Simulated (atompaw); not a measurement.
Pseudopotential generation for Ru: PAW (atompaw), PBEsol, scalar-relativistic.

* Element: ruthenium
* Generator: atompaw 4.2.0.5
* Type: PAW
* Functional: PBEsol
* Relativity: scalar-relativistic
* Frozen core: [Ar] 3d10 4s2
* Valence charge: 14
* Reference configuration: 4p6 4d7 5s1 5p0
* Partial waves: 5s (bound): rc 2.85 bohr; 5s channel at 2.9 Ry: rc 2.85 bohr; 4p (bound): rc 1.45 bohr; 5p (bound, empty): rc 1.70 bohr; 4d (bound): rc 1.80 bohr; 4d channel at 0.1 Ry: rc 1.80 bohr
* Local potential: vpsmatchnc scheme with l = 3 at 0 Ry, radius 1.90 bohr
* Core correction: smooth core density matched at 2.85 bohr
* Augmentation charge: sinc compensation charge, radius 2.25 bohr; PAW radius 2.85 bohr; waves and projectors: custom polynom2 7 10 vanderbiltortho

All-electron outer shells of the reference configuration (PBEsol, scalar-relativistic, ld1.x):

```json
{"shell": "3d", "level (eV)": "-273.13", "outermost node (bohr)": "–", "outermost maximum (bohr)": "0.30"}
{"shell": "4s", "level (eV)": "-76.31", "outermost node (bohr)": "0.48", "outermost maximum (bohr)": "0.92"}
{"shell": "4p", "level (eV)": "-46.38", "outermost node (bohr)": "0.49", "outermost maximum (bohr)": "0.98"}
{"shell": "4d", "level (eV)": "-5.22", "outermost node (bohr)": "0.48", "outermost maximum (bohr)": "1.21"}
{"shell": "5s", "level (eV)": "-4.27", "outermost node (bohr)": "1.24", "outermost maximum (bohr)": "2.73"}
{"shell": "5p", "level (eV)": "-0.87", "outermost node (bohr)": "1.41", "outermost maximum (bohr)": "3.87"}
```

Problem. Does the generator finish with these settings?

Solution. Yes, a potential is produced.

Problem. Estimate the cutoffs (Ry, on a coarse ladder) from which the occupation-weighted sum of valence levels, in a spherical-Bessel basis at the reference potential, stays within 10 and 1 mRy of its value at 400 Ry.

Solution. 40 Ry and 230 Ry.

Problem. Does the potential have ghost states?

Solution. Ghost state, extra bound levels that the all-electron valence spectrum of the same l lacks: s at -157.9 eV. A true bound ghost makes a file unfit for plane-wave use.

Problem. Is the overlap operator S = 1 + Σ q|β⟩⟨β| positive definite (Bessel basis up to 400 Ry)?

Solution. Yes: its lowest eigenvalue is 0.76 (p channel).

Problem. Which valence shell sets the plane-wave cutoff?

Solution. 4p: its level needs 60 Ry to come within 1 mRy, against 25 Ry for 4d.

The atompaw run behind this took 2.7 s (wall time) on one thread (processor not recorded).
